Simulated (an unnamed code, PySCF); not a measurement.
Reaction 2 R1 + R2 + R3 + 3 R4 → 6 P1 + P2, each structure at its B3LYP-D3(BJ)/def2-SVP stationary point, reached from a drawn start (curvature not checked).
P1, H2 (SMILES [H][H]) (charge 0, multiplicity 1):
```xyz
2

H      0.00000     0.00000     0.38043
H      0.00000     0.00000    -0.38043
```
R1: H2O (SMILES O), charge 0, multiplicity 1.
R2, HCl (SMILES Cl) (charge 0, multiplicity 1):
```xyz
2

Cl     0.000     0.000     0.645
H      0.000     0.000    -0.645
```
R3, HF (SMILES F) (charge 0, multiplicity 1):
```xyz
2

F      0.00000     0.00000     0.46236
H      0.00000     0.00000    -0.46236
```
R4, SiH4 (SMILES [SiH4]) (charge 0, multiplicity 1):
```xyz
5

Si     0.0000     0.0000     0.0000
H      0.8605     0.8605     0.8605
H     -0.8605    -0.8605     0.8605
H     -0.8605     0.8605    -0.8605
H      0.8605    -0.8605    -0.8605
```
P2, ClFH6O2Si3 (SMILES F[Si](Cl)(O[SiH3])O[SiH3]) (charge 0, multiplicity 1):
```csv
atom,x (Å),y (Å),z (Å)
Si,0.1306,1.1011,0.6437
O,-0.8110,-0.2258,0.5786
Si,-2.3885,-0.7323,0.3274
O,1.5759,0.8121,-0.0347
Si,2.4277,-0.3689,-0.8617
F,0.3535,1.5231,2.1791
Cl,-0.8085,2.6673,-0.2903
H,-2.7477,-0.5427,-1.1041
H,-3.3158,0.0518,1.1877
H,-2.4506,-2.1726,0.6832
H,1.6087,-0.8715,-1.9998
H,2.7481,-1.4945,0.0576
H,3.6778,0.2528,-1.3668
```

P less R. No zero-point or thermal terms. One arrangement of each flexible species, with no search for the lowest.

Frozen-core correlation throughout.

The values were computed with the unnamed code with Gaussian orbitals; PySCF for M06-2X and the D3/D4 terms. Each number belongs to the level named beside it.

```
level                   reaction energy (eV)
----------------------  --------------------
BLYP/def2-TZVPP                       -5.195
BLYP-D3(BJ)/def2-TZVPP                -5.624
B3LYP/def2-TZVPP                      -5.236
PBE0/def2-TZVPP                       -4.978
M06-2X/def2-TZVPP                     -6.169
MP2/cc-pV(D+d)Z                       -5.065
SCS-MP2/cc-pV(T+d)Z                   -5.866
CCSD(T)/cc-pV(D+d)Z                      ___
CCSD(T)/cc-pV(T+d)Z                      ___
```

### Question
Some entries are withheld; supply them.

### Answer

- CCSD(T)/cc-pV(D+d)Z, reaction energy (eV): -4.581
- CCSD(T)/cc-pV(T+d)Z, reaction energy (eV): -5.615
